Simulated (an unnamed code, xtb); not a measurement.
One start relaxed at several levels (xtb for GFN2-xTB, else the unnamed code in def2-TZVP; the unnamed code runs restricted): CH6Cl2Si2 (intended: SMILES [SiH3]C[SiH](Cl)Cl), torsions set: Si1-C2-Si3-Cl4 = 60 deg, H6-Si1-C2-Si3 = 60 deg.

```xyz
11

Si     0.6758     0.4915     1.3723
C      0.0808     0.7141    -0.3861
Si    -0.5781    -0.8985    -1.0699
Cl    -2.1839    -1.5812     0.0900
Cl    -1.1955    -0.6506    -3.0569
H      1.7494    -0.5125     1.3974
H     -0.4368     0.0344     2.2180
H      1.1926     1.7686     1.8860
H      0.9253     1.0602    -1.0164
H     -0.7257     1.4755    -0.4052
H      0.4960    -1.9016    -1.0292
```
Charge 0, spin multiplicity 1.

Bonds are judged by distance (1.2 times the sum of covalent radii, 1.32 for bridging hydrogen, 1.5 where pieces are held stiffly; atoms across a flat four-ring of two O, N, S or halogen bridges, and doubly bridged s-block atoms, are not joined).

| level | first stationary point | lowering from it (kcal/mol) | final structure | point group | Cl–Si bonds (Å) | C–Si bonds (Å) | C–H bonds (Å) | lowest mode (cm⁻¹) | rough cost (core-s, shared machine) |
|---|---|---|---|---|---|---|---|---|---|
| GFN2-xTB | minimum | 0.0 | same bonds | C1 | 2.020 to 2.025 | 1.894 to 1.908 | 1.090 to 1.092 | 39 | - |
| PBE | minimum | 0.0 | same bonds | C1 | 2.066 to 2.067 | 1.859 to 1.894 | 1.102 to 1.103 | 39 | 500 |
| PBE0 | minimum | 0.0 | same bonds | C1 | 2.049 to 2.051 | 1.846 to 1.882 | 1.095 to 1.096 | 40 | 800 |

GFN2-xTB: Another start of this set ends 0.52 kcal/mol lower at this level (same bonds; that end against this one: another conformation, Cl–Si–C–Si torsions 60° against 62/178°; Cs).
